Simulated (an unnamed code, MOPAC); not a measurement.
Si29H35(NH2)1 nanodot, groups spread as far apart as possible, neutral singlet in the gas phase. 

Z-matrix (Å, degrees):
```
Si
Si 1 2.3466
Si 1 2.3502 2 109.20
Si 1 2.3502 2 108.92 3 119.74
Si 1 2.3504 2 109.50 4 119.88
Si 2 2.3561 1 110.81 3 -175.19
N 6 1.7625 2 105.45 1 170.25
H 7 1.0256 6 117.39 2 -172.54
H 7 1.0260 8 109.51 6 135.92
Si 2 2.3569 1 110.49 3 -55.86
H 10 1.5105 2 109.38 1 175.87
Si 10 2.3564 11 110.08 2 -119.63
H 12 1.5036 10 111.74 11 49.76
H 12 1.5110 13 108.01 10 119.16
Si 3 2.3584 1 109.21 2 -176.97
H 15 1.5118 3 109.06 1 176.56
Si 5 2.3585 1 109.38 2 63.67
H 17 1.5118 5 108.92 1 176.41
Si 17 2.3582 18 109.52 5 -119.98
H 19 1.5040 17 111.99 18 49.75
H 19 1.5110 20 107.91 17 118.94
Si 15 2.3585 16 109.62 3 -120.17
H 22 1.5042 15 111.99 16 49.72
H 22 1.5110 23 107.88 15 118.66
Si 4 2.3586 1 109.15 2 -176.18
H 25 1.5118 4 109.06 1 176.73
Si 5 2.3586 1 108.97 2 -176.52
H 27 1.5118 5 109.06 1 176.87
Si 2 2.3587 1 109.29 3 64.13
H 29 1.5140 2 108.84 1 176.49
Si 29 2.3579 30 109.39 9 -144.42
H 31 1.5040 29 111.93 30 49.67
H 31 1.5110 32 107.90 29 118.97
Si 25 2.3587 26 109.53 4 -119.90
H 34 1.5040 25 111.91 26 49.80
H 34 1.5109 35 107.87 25 118.71
Si 5 2.3588 1 109.32 2 -56.02
H 37 1.5121 5 108.73 1 176.30
Si 37 2.3566 38 109.54 5 -119.65
H 39 1.5038 37 112.28 38 50.13
H 39 1.5109 40 107.93 35 -158.60
Si 4 2.3590 1 109.37 2 63.99
H 42 1.5117 4 108.83 1 176.37
Si 42 2.3589 43 109.05 4 -119.19
H 44 1.5048 42 111.68 43 48.16
H 44 1.5126 45 107.41 13 -155.98
Si 27 2.3590 28 109.47 5 -120.28
H 47 1.5042 27 112.01 28 49.92
H 47 1.5110 48 107.85 27 118.62
Si 3 2.3592 1 109.40 2 62.96
H 50 1.5119 3 108.76 1 176.16
Si 50 2.3584 51 109.72 3 -120.38
H 52 1.5045 50 111.77 51 49.60
H 52 1.5111 53 107.77 32 -159.33
Si 3 2.3593 1 109.20 2 -57.03
H 55 1.5117 3 108.94 1 176.83
Si 55 2.3584 56 109.54 3 -120.26
H 57 1.5041 55 111.96 56 50.07
H 57 1.5109 58 107.89 48 -160.11
Si 4 2.3593 1 109.25 2 -55.93
H 60 1.5120 4 108.74 1 176.71
Si 60 2.3582 61 109.51 4 -119.54
H 62 1.5043 60 111.91 61 49.91
H 62 1.5109 63 107.89 23 -158.66
Si 37 2.3649 38 110.63 5 127.41
H 65 1.5062 37 112.17 38 -49.65
H 65 1.5133 66 107.03 20 -157.17
```
Charge 0, multiplicity 1.

All levels are single points at this geometry (PBE-D3(BJ)/def2-SVP); Pople sets use spherical d functions. Orbital energies aren't observables, and empty levels follow the basis.

PM3 in MOPAC gives HOMO (eV) = -8.24.

Estimate the HOMO (eV) from each of these levels: PBE-D3(BJ)/def2-SVP in the unnamed code; PBE0-D3(BJ)/def2-SVP in the unnamed code; AM1 in MOPAC; PM6 in MOPAC; PM7 in MOPAC.


```json
[
 {"level": "PBE-D3(BJ)/def2-SVP in the unnamed code", "HOMO (eV)": "-5.64"},
 {"level": "PBE0-D3(BJ)/def2-SVP in the unnamed code", "HOMO (eV)": "-6.75"},
 {"level": "AM1 in MOPAC", "HOMO (eV)": "-9.25"},
 {"level": "PM6 in MOPAC", "HOMO (eV)": "-8.28"},
 {"level": "PM7 in MOPAC", "HOMO (eV)": "-8.87"}
]
```
